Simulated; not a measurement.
Values are calculated unless marked as measured or tabulated.
Neutral lead, configuration [Xe] 4f14 5d9.75 6s2 6p2 7p0.25 (fractional occupations, a model configuration).

Code: a radial shooting solver on a logarithmic mesh with Libxc functionals. Model: non-relativistic Kohn-Sham, r2SCAN, spin-polarised, spherical densities, point nucleus; open shells are filled with parallel spins first (spin-orbit coupling, left out, can overturn this in heavy ions); meta-GGA in the generalised Kohn-Sham scheme; relativity is left out, which matters for an element this heavy.

Energy parts (eV):
| part | energy |
|---|---|
| total | -531387.72 |
| kinetic | 531264.69 |
| electron-nucleus | -1264319.44 |
| Hartree | 211555.37 |
| exchange-correlation | -9888.34 |

Orbitals (lengths in bohr, moments of r in powers of bohr; r(max) is where P^2 peaks; r(90%) holds 90 % of the orbital's charge):
| orbital | occ. | eigenvalue (eV) | r(90%) | r(max) | <1/r> |
|---|---|---|---|---|---|
| 1s up | 1 | -79086.14 | 0.0328 | 0.01225 | 81.44 |
| 1s down | 1 | -79086.11 | 0.0328 | 0.01225 | 81.44 |
| 2s up | 1 | -13354.64 | 0.119 | 0.06649 | 19.22 |
| 2s down | 1 | -13354.60 | 0.119 | 0.06649 | 19.22 |
| 2p up | 3 | -12854.28 | 0.106 | 0.05157 | 19.24 |
| 2p down | 3 | -12854.23 | 0.106 | 0.05157 | 19.24 |
| 3s up | 1 | -3194.987 | 0.284 | 0.1811 | 7.486 |
| 3s down | 1 | -3194.972 | 0.284 | 0.1811 | 7.486 |
| 3p up | 3 | -2957.368 | 0.276 | 0.1702 | 7.434 |
| 3p down | 3 | -2957.344 | 0.276 | 0.1702 | 7.434 |
| 3d up | 5 | -2514.675 | 0.250 | 0.1337 | 7.362 |
| 3d down | 5 | -2514.634 | 0.250 | 0.1337 | 7.362 |
| 4s up | 1 | -716.1976 | 0.608 | 0.4016 | 3.300 |
| 4s down | 1 | -716.1531 | 0.608 | 0.4016 | 3.300 |
| 4p up | 3 | -611.0474 | 0.619 | 0.4003 | 3.211 |
| 4p down | 3 | -610.9953 | 0.619 | 0.4003 | 3.211 |
| 4d up | 5 | -417.4351 | 0.643 | 0.3916 | 3.032 |
| 4d down | 5 | -417.3711 | 0.643 | 0.3916 | 3.033 |
| 4f up | 7 | -156.2886 | 0.701 | 0.3464 | 2.720 |
| 4f down | 7 | -156.2118 | 0.701 | 0.3464 | 2.720 |
| 5s up | 1 | -120.2195 | 1.35 | 0.8755 | 1.400 |
| 5s down | 1 | -119.9108 | 1.35 | 0.8755 | 1.400 |
| 5p up | 3 | -84.8903 | 1.47 | 0.9202 | 1.295 |
| 5p down | 3 | -84.5865 | 1.47 | 0.9203 | 1.295 |
| 5d up | 5 | -27.7099 | 1.92 | 1.060 | 1.029 |
| 5d down | 4.75 | -27.3160 | 1.90 | 1.060 | 1.033 |
| 6s up | 1 | -12.0168 | 3.82 | 2.230 | 0.4840 |
| 6s down | 1 | -10.2783 | 3.75 | 2.198 | 0.4951 |
| 6p up | 2 | -5.6643 | 4.76 | 2.671 | 0.3902 |
| 6p down | 0 | -3.6378 | 4.53 | 2.630 | 0.4054 |
| 7p up | 0.25 | -0.4451 | 21.8 | 13.67 | 0.07684 |

The highest occupied level is 7p up at -0.445 eV. The configuration is held as typed, so some empty levels lie below it. Summed over all electrons, <r^2> = 137.0 bohr^2, which gives a Langevin (diamagnetic) susceptibility term of -108 x 10^-6 cm^3/mol. The density falls to 0.001 e/bohr^3 at r = 4.77 bohr. Virial ratio -V/T = 2.00023. The spin density at the nucleus is -1.732 e/bohr^3 (1s -0.098, 2s -0.028, 3s 0.017, 4s 0.140, 5s 0.099, 6s -1.862). Spin moment in Bohr magnetons: 2.5. The electron density at the nucleus is 3.962e+05 e/bohr^3.

Timing: the calculation behind this needed 0.28 s of wall time on one thread (processor not recorded).
